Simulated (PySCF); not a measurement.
PySCF input file for AlH7O2Si2, SMILES [Al]([OH])([OH])[SiH2][SiH3], PBE/def2-TZVP. Geometry: TPSSh-D3(BJ)/def2-SVP. The structure was generated by enumeration; whether it is a known compound was not checked. One conformer was computed; it need not be the lowest.

```python
import numpy as np
from pyscf import gto, scf, dft, lo
from pyscf.data import radii
from pyscf.prop.polarizability import rks as pol

mol = gto.M(
    atom='''
    Si    2.44182813   -0.64573687    0.41825293
    Si    0.54579690   -0.73201413   -0.97095310
    Al   -1.27938725    0.48889325    0.05380182
    O    -1.38452792    2.16509178   -0.25450391
    O    -2.33624647   -0.37273979    1.08166079
    H     3.60038202   -1.38321499   -0.16147437
    H     2.12197738   -1.24036827    1.74826386
    H     2.84605846    0.77352267    0.63471061
    H     0.91590748   -0.14825246   -2.29501216
    H     0.19128862   -2.16719551   -1.18337096
    H    -2.01884566    2.80486671    0.08663922
    H    -3.08528908   -0.04527221    1.59136747
    ''',
    basis='def2-TZVP',
    charge=0,
    spin=0,
    max_memory=1600,
    verbose=4,
)
mf = dft.RKS(mol, xc='pbe').density_fit(auxbasis='def2-universal-jkfit')
mf.grids.level = 3
mf.conv_tol = 1e-10
mf.max_cycle = 100
mf.kernel()
mf.analyze()

# [left out here: the lines that compute and print the populations, bond orders and multipoles]
```

It prints:

```
PySCF version 2.14.0

[INPUT] verbose = 4
[INPUT] num. atoms = 12
[INPUT] num. electrons = 64
[INPUT] charge = 0
[INPUT] spin (= nelec alpha-beta = 2S) = 0
[INPUT] symmetry False subgroup None
[INPUT] Mole.unit = angstrom
[INPUT] Symbol           X                Y                Z      unit          X                Y                Z       unit  Magmom
[INPUT]  1 Si     2.441828130000  -0.645736870000   0.418252930000 AA    4.614386408959  -1.220265832834   0.790383488497 Bohr   0.0
[INPUT]  2 Si     0.545796900000  -0.732014130000  -0.970953100000 AA    1.031406660637  -1.383306225012  -1.834835438797 Bohr   0.0
[INPUT]  3 Al    -1.279387250000   0.488893250000   0.053801820000 AA   -2.417691509760   0.923874346649   0.101670704803 Bohr   0.0
[INPUT]  4 O     -1.384527920000   2.165091780000  -0.254503910000 AA   -2.616378580614   4.091430498747  -0.480942687531 Bohr   0.0
[INPUT]  5 O     -2.336246470000  -0.372739790000   1.081660790000 AA   -4.414865987782  -0.704376118828   2.044042652781 Bohr   0.0
[INPUT]  6 H      3.600382020000  -1.383214990000  -0.161474370000 AA    6.803735961608  -2.613897502493  -0.305142335437 Bohr   0.0
[INPUT]  7 H      2.121977380000  -1.240368270000   1.748263860000 AA    4.009956090722  -2.343956323901   3.303739888875 Bohr   0.0
[INPUT]  8 H      2.846058460000   0.773522670000   0.634710610000 AA    5.378271023901   1.461745997442   1.199429221256 Bohr   0.0
[INPUT]  9 H      0.915907480000  -0.148252460000  -2.295012160000 AA    1.730814292641  -0.280156546693  -4.336944434946 Bohr   0.0
[INPUT] 10 H      0.191288620000  -2.167195510000  -1.183370960000 AA    0.361483102546  -4.095405972287  -2.236247018164 Bohr   0.0
[INPUT] 11 H     -2.018845660000   2.804866710000   0.086639220000 AA   -3.815065385167   5.300429897810   0.163724397446 Bohr   0.0
[INPUT] 12 H     -3.085289080000  -0.045272210000   1.591367470000 AA   -5.830351376311  -0.085552077954   3.007248681842 Bohr   0.0

nuclear repulsion = 321.921390499993
number of shells = 89
number of NR pGTOs = 337
number of NR cGTOs = 215
basis = def2-TZVP
ecp = {}


[settings echo left out]
init E= -975.598940462395
  HOMO = -0.287186569868274  LUMO = -0.0968043346436608  gap/eV = 5.18056
cycle= 1 E= -975.365815104266  delta_E= 0.233  |g|= 1.31  |ddm|= 2.69
  HOMO = -0.0450106958753271  LUMO = -0.0173526652274768  gap/eV = 0.75261
cycle= 2 E= -973.51700075459  delta_E= 1.85  |g|= 3.12  |ddm|= 2.59
  HOMO = -0.224311064405567  LUMO = -0.0537253073581988  gap/eV = 4.64187
cycle= 3 E= -975.658620378425  delta_E= -2.14  |g|= 0.221  |ddm|=  2.2
  HOMO = -0.26310544616155  LUMO = -0.0705010891655493  gap/eV = 5.24103
cycle= 4 E= -975.670364665975  delta_E= -0.0117  |g|= 0.102  |ddm|= 0.333
  HOMO = -0.244582981889119  LUMO = -0.0599391450290905  gap/eV = 5.02441
cycle= 5 E= -975.67376887134  delta_E= -0.0034  |g|= 0.0319  |ddm|= 0.145
  HOMO = -0.246928401801462  LUMO = -0.0612941801230719  gap/eV = 5.05136
cycle= 6 E= -975.674033886609  delta_E= -0.000265  |g|= 0.00633  |ddm|= 0.0313
  HOMO = -0.246611025583465  LUMO = -0.0612529438216535  gap/eV = 5.04385
cycle= 7 E= -975.674043889481  delta_E= -1e-05  |g|= 0.0016  |ddm|= 0.0062
  HOMO = -0.246627220937294  LUMO = -0.0612292117565895  gap/eV = 5.04494
cycle= 8 E= -975.674044551561  delta_E= -6.62e-07  |g|= 0.000481  |ddm|= 0.00162
  HOMO = -0.246640005565956  LUMO = -0.061242515153319  gap/eV = 5.04492
cycle= 9 E= -975.674044601508  delta_E= -4.99e-08  |g|= 0.000275  |ddm|= 0.000467
  HOMO = -0.246651069824199  LUMO = -0.0612506740203049  gap/eV = 5.04500
cycle= 10 E= -975.674044610898  delta_E= -9.39e-09  |g|= 0.000133  |ddm|= 0.000195
  HOMO = -0.246647597045381  LUMO = -0.061247630614108  gap/eV = 5.04499
cycle= 11 E= -975.674044615453  delta_E= -4.56e-09  |g|= 2.72e-05  |ddm|= 0.00012
  HOMO = -0.246644707995157  LUMO = -0.0612459893460618  gap/eV = 5.04496
cycle= 12 E= -975.674044615693  delta_E= -2.4e-10  |g|= 2.01e-06  |ddm|= 2.83e-05
  HOMO = -0.246644585129056  LUMO = -0.06124584946226  gap/eV = 5.04496
cycle= 13 E= -975.674044615694  delta_E= -9.09e-13  |g|= 1.6e-06  |ddm|= 3.25e-06
  HOMO = -0.2466448562243  LUMO = -0.0612461189505362  gap/eV = 5.04496
Extra cycle  E= -975.674044615692  delta_E= 2.73e-12  |g|= 2.24e-06  |ddm|= 3.84e-06
converged SCF energy = -975.674044615692
**** SCF Summaries ****
Total Energy =                        -975.674044615691514
Nuclear Repulsion Energy =             321.921390499993208
One-electron Energy =                -1994.246475561938041
Two-electron Energy =                  696.651040446253432
Two-electron Coulomb Energy =          776.384495943308480
DFT Exchange-Correlation Energy =      -79.733455497055061
HOMO-LUMO gap [eV] =                     5.044956607576943
**** MO energy ****
MO #1   energy= -65.3941183762352  occ= 2
MO #2   energy= -65.3894125172634  occ= 2
MO #3   energy= -55.3698767336439  occ= 2
MO #4   energy= -18.7374995607518  occ= 2
MO #5   energy= -18.7374939628749  occ= 2
[...]
pop of  1 Si 3pz          0.92381
pop of  1 Si 4px          0.00455
pop of  1 Si 4py          0.00547
pop of  1 Si 4pz          0.00525
pop of  1 Si 5px          0.00036
pop of  1 Si 5py          0.00036
pop of  1 Si 5pz          0.00024
pop of  1 Si 6px          0.00004
pop of  1 Si 6py          0.00007
pop of  1 Si 6pz          0.00006
pop of  1 Si 3dxy         0.00348
pop of  1 Si 3dyz         0.00458
pop of  1 Si 3dz^2        0.00284
pop of  1 Si 3dxz         0.00487
pop of  1 Si 3dx2-y2      0.00374
pop of  1 Si 4dxy         0.00057
pop of  1 Si 4dyz         0.00088
pop of  1 Si 4dz^2        0.00175
pop of  1 Si 4dxz         0.00068
pop of  1 Si 4dx2-y2      0.00148
pop of  1 Si 4f-3         0.00059
pop of  1 Si 4f-2         0.00035
pop of  1 Si 4f-1         0.00045
pop of  1 Si 4f+0         0.00031
pop of  1 Si 4f+1         0.00033
pop of  1 Si 4f+2         0.00053
pop of  1 Si 4f+3         0.00043
pop of  2 Al 1s           1.99997
pop of  2 Al 2s           1.99936
pop of  2 Al 3s           0.77562
pop of  2 Al 4s           0.00481
pop of  2 Al 5s           0.00027
pop of  2 Al 2px          1.99972
pop of  2 Al 2py          1.99975
pop of  2 Al 2pz          1.99971
pop of  2 Al 3px          0.45511
pop of  2 Al 3py          0.40243
pop of  2 Al 3pz          0.37176
pop of  2 Al 4px          0.00563
pop of  2 Al 4py          0.00819
pop of  2 Al 4pz          0.00446
pop of  2 Al 5px          0.00058
pop of  2 Al 5py          0.00042
pop of  2 Al 5pz          0.00042
pop of  2 Al 6px          0.00023
pop of  2 Al 6py          0.00062
pop of  2 Al 6pz          0.00026
pop of  2 Al 3dxy         0.01196
pop of  2 Al 3dyz         0.01147
pop of  2 Al 3dz^2        0.00815
pop of  2 Al 3dxz         0.00324
pop of  2 Al 3dx2-y2      0.00722
pop of  2 Al 4dxy         0.00122
pop of  2 Al 4dyz         0.00083
pop of  2 Al 4dz^2        0.00059
pop of  2 Al 4dxz         0.00089
pop of  2 Al 4dx2-y2      0.00168
pop of  2 Al 4f-3         0.00076
pop of  2 Al 4f-2         0.00066
pop of  2 Al 4f-1         0.00030
pop of  2 Al 4f+0         0.00049
pop of  2 Al 4f+1         0.00068
pop of  2 Al 4f+2         0.00089
pop of  2 Al 4f+3         0.00073
pop of  3 O 1s            1.99993
pop of  3 O 2s            1.63145
pop of  3 O 3s            0.00274
pop of  3 O 4s            0.00072
pop of  3 O 5s            0.00010
pop of  3 O 2px           1.69341
pop of  3 O 2py           1.59580
pop of  3 O 2pz           1.79968
pop of  3 O 3px           0.00440
pop of  3 O 3py           0.00456
pop of  3 O 3pz           0.00502
pop of  3 O 4px           0.00020
pop of  3 O 4py           0.00092
pop of  3 O 4pz           0.00023
pop of  3 O 3dxy          0.00187
pop of  3 O 3dyz          0.00124
pop of  3 O 3dz^2         0.00138
pop of  3 O 3dxz          0.00181
pop of  3 O 3dx2-y2       0.00168
pop of  3 O 4dxy          0.00013
pop of  3 O 4dyz          0.00016
pop of  3 O 4dz^2         0.00016
pop of  3 O 4dxz          0.00015
pop of  3 O 4dx2-y2       0.00031
pop of  3 O 4f-3          0.00028
pop of  3 O 4f-2          0.00020
pop of  3 O 4f-1          0.00011
pop of  3 O 4f+0          0.00016
pop of  3 O 4f+1          0.00005
pop of  3 O 4f+2          0.00006
pop of  3 O 4f+3          0.00024
pop of  4 O 1s            1.99993
pop of  4 O 2s            1.63151
pop of  4 O 3s            0.00273
pop of  4 O 4s            0.00072
pop of  4 O 5s            0.00010
pop of  4 O 2px           1.58074
pop of  4 O 2py           1.80977
pop of  4 O 2pz           1.69822
pop of  4 O 3px           0.00425
pop of  4 O 3py           0.00482
pop of  4 O 3pz           0.00489
pop of  4 O 4px           0.00038
pop of  4 O 4py           0.00058
pop of  4 O 4pz           0.00040
pop of  4 O 3dxy          0.00246
pop of  4 O 3dyz          0.00198
pop of  4 O 3dz^2         0.00056
pop of  4 O 3dxz          0.00176
pop of  4 O 3dx2-y2       0.00122
pop of  4 O 4dxy          0.00025
pop of  4 O 4dyz          0.00022
pop of  4 O 4dz^2         0.00011
pop of  4 O 4dxz          0.00021
pop of  4 O 4dx2-y2       0.00012
pop of  4 O 4f-3          0.00013
pop of  4 O 4f-2          0.00030
pop of  4 O 4f-1          0.00001
pop of  4 O 4f+0          0.00014
pop of  4 O 4f+1          0.00022
pop of  4 O 4f+2          0.00026
pop of  4 O 4f+3          0.00005
pop of  5 H 1s            1.05212
pop of  5 H 2s            0.00324
pop of  5 H 3s            0.00043
pop of  5 H 2px           0.00175
pop of  5 H 2py           0.00073
pop of  5 H 2pz           0.00049
pop of  6 H 1s            1.05555
pop of  6 H 2s            0.00303
pop of  6 H 3s            0.00047
pop of  6 H 2px           0.00015
pop of  6 H 2py           0.00049
pop of  6 H 2pz           0.00237
pop of  7 H 1s            1.05518
pop of  7 H 2s            0.00304
pop of  7 H 3s            0.00047
pop of  7 H 2px           0.00024
pop of  7 H 2py           0.00270
pop of  7 H 2pz           0.00007
pop of  8 H 1s            1.03512
pop of  8 H 2s            0.00299
pop of  8 H 3s            0.00040
pop of  8 H 2px           0.00018
pop of  8 H 2py           0.00039
pop of  8 H 2pz           0.00199
pop of  9 H 1s            1.03519
pop of  9 H 2s            0.00299
pop of  9 H 3s            0.00040
pop of  9 H 2px           0.00015
pop of  9 H 2py           0.00236
pop of  9 H 2pz           0.00006
pop of  10 H 1s           0.64154
pop of  10 H 2s           0.00566
pop of  10 H 3s           0.00607
pop of  10 H 2px          0.00125
pop of  10 H 2py          0.00092
pop of  10 H 2pz          0.00150
pop of  11 H 1s           0.64157
pop of  11 H 2s           0.00567
pop of  11 H 3s           0.00607
pop of  11 H 2px          0.00091
pop of  11 H 2py          0.00156
pop of  11 H 2pz          0.00119
 [note: PySCF takes these on meta-Lowdin orbitals]
 ** Mulliken atomic charges  **
charge of    0Si =      0.19024
charge of    1Si =     -0.03231
charge of    2Al =      0.91895
charge of    3O =     -0.74918
charge of    4O =     -0.74906
charge of    5H =     -0.05875
charge of    6H =     -0.06204
charge of    7H =     -0.06169
charge of    8H =     -0.04108
charge of    9H =     -0.04116
charge of   10H =      0.34306
charge of   11H =      0.34302
Dipole moment(X, Y, Z, Debye): -1.91306,  1.17586,  0.87887
Mulliken charges [ 0.0049 -0.0842  0.5372 -0.5042 -0.504  -0.0136 -0.0115 -0.011  -0.0076
 -0.0074  0.3007  0.3007] spin [0. 0. 0. 0. 0. 0. 0. 0. 0. 0. 0. 0.]
lowdin charges [ 0.0908  0.0319 -0.1587 -0.1142 -0.1142 -0.0286 -0.0261 -0.0258 -0.0018
 -0.0018  0.1742  0.1742] spin [0. 0. 0. 0. 0. 0. 0. 0. 0. 0. 0. 0.]
meta_lowdin charges [ 0.1902 -0.0323  0.919  -0.7492 -0.7491 -0.0588 -0.062  -0.0617 -0.0411
 -0.0412  0.3431  0.343 ] spin [0. 0. 0. 0. 0. 0. 0. 0. 0. 0. 0. 0.]
IAO charges [ 0.2758 -0.0268  1.0141 -0.7946 -0.7945 -0.0849 -0.0893 -0.089  -0.064
 -0.0641  0.3586  0.3586] spin [0. 0. 0. 0. 0. 0. 0. 0. 0. 0. 0. 0.]
bond order Si1-Si2: Mayer 0.979, Wiberg (Lowdin) 1.180
bond order Si1-Al3: Mayer 0.047, Wiberg (Lowdin) 0.149
bond order Si2-Al3: Mayer 0.905, Wiberg (Lowdin) 1.070
bond order Al3-O4: Mayer 1.239, Wiberg (Lowdin) 1.724
bond order Al3-O5: Mayer 1.239, Wiberg (Lowdin) 1.724
bond order Si1-H6: Mayer 0.934, Wiberg (Lowdin) 0.956
bond order Si1-H7: Mayer 0.937, Wiberg (Lowdin) 0.958
bond order Si1-H8: Mayer 0.937, Wiberg (Lowdin) 0.958
bond order Si2-H9: Mayer 0.919, Wiberg (Lowdin) 0.902
bond order Si2-H10: Mayer 0.920, Wiberg (Lowdin) 0.902
bond order Al3-H11: Mayer 0.030, Wiberg (Lowdin) 0.109
bond order O4-H11: Mayer 0.887, Wiberg (Lowdin) 1.023
bond order Al3-H12: Mayer 0.030, Wiberg (Lowdin) 0.109
bond order O5-H12: Mayer 0.887, Wiberg (Lowdin) 1.023
dipole / D [-1.9131  1.1759  0.8789] traceless quadrupole (Buckingham) / D A [[ 6.182  -7.9961 -3.9171]
 [-7.9961 -3.9012  5.2724]
 [-3.9171  5.2724 -2.2808]]
ESP charges [ 0.1027  0.0381  0.8098 -0.7833 -0.7839 -0.0382 -0.0435 -0.0422 -0.0495
 -0.0479  0.4186  0.4194]
Isotropic polarizability 97.6197187868
Polarizability anisotropy 28.191383809
```

Self-consistency was reached.

Cost: around 2.3 core-minutes (rough).
